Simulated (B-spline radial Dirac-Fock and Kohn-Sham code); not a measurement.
## X-ray scattering factor of Bk³⁴⁺

System: berkelium as Bk³⁴⁺ in the configuration [Kr] 4d10 4f14 5s2 5p1.

Level of theory: configuration-average Dirac-Fock orbitals; a radial B-spline solver. f₀ is the Fourier transform of the spherical electron density, S the Waller-Hartree incoherent function, and s = sin θ/λ.

```
s (Å⁻¹)      f₀       S
      0  63.000   0.000
   0.05  62.906   0.081
    0.1  62.627   0.320
   0.15  62.165   0.709
    0.2  61.529   1.237
   0.25  60.728   1.887
    0.3  59.773   2.640
   0.35  58.678   3.477
    0.4  57.459   4.379
   0.45  56.130   5.328
    0.5  54.708   6.308
    0.6  51.654   8.308
    0.7  48.425  10.304
    0.8  45.139  12.258
    0.9  41.894  14.155
      1  38.766  15.991
    1.1  35.811  17.763
    1.2  33.063  19.467
    1.4  28.256  22.658
    1.6  24.372  25.556
    1.8  21.326  28.204
      2  18.985  30.662
    2.5  15.257  36.194
      3  13.044  40.801
    3.5  11.259  44.374
      4   9.619  47.082
      5   7.030  50.935
      6   5.562  53.630
```

f₀ starts at the number of electrons, 63, and has fallen to half at s ≈ 1.27 Å⁻¹. The sum of ⟨r²⟩ over the electrons is 5.093 bohr².

Values without a named source are computed, but for edge energies of neutral atoms, which are taken from tables.
